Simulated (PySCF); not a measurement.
Cl2H4OSi2, SMILES Cl[SiH2]O[SiH2]Cl. Heavy atoms are numbered as in [SiH2:1]([Cl:2])[O:3][SiH2:4][Cl:5]. Hydrogens are named by the atom that carries them.

Geometry optimised at B3LYP-D3(BJ)/def2-SVP. The values are those of a single conformer.

Method: HF/def2-TZVP (PySCF).

ESP charges are fitted to the potential on shells at 1.4 to 2.0 van der Waals radii. Atomic charges (e), one atom of each kind:

```tsv
atom	meta-Löwdin	Mulliken	ESP fit	Löwdin	IAO
Si1 (SiH2)	1.09	0.70	0.33	-0.03	1.23
Cl2	-0.35	-0.32	-0.16	0.17	-0.37
O3	-0.92	-0.60	-0.25	-0.08	-0.98
H on Si1	-0.14	-0.04	-0.02	-0.05	-0.19
```

**Question.** Give the Mayer and Wiberg (Löwdin basis) orders of the bonds. (Estimate from the structure and the level; the computed values follow.)

**Answer.** 
| bond | Mayer | Wiberg |
|---|---|---|
| Si1–Cl2 | 1.05 | 1.76 |
| Si1–O3 | 1.05 | 1.53 |
| O3–Si4 | 1.05 | 1.53 |
| Si4–Cl5 | 1.05 | 1.76 |
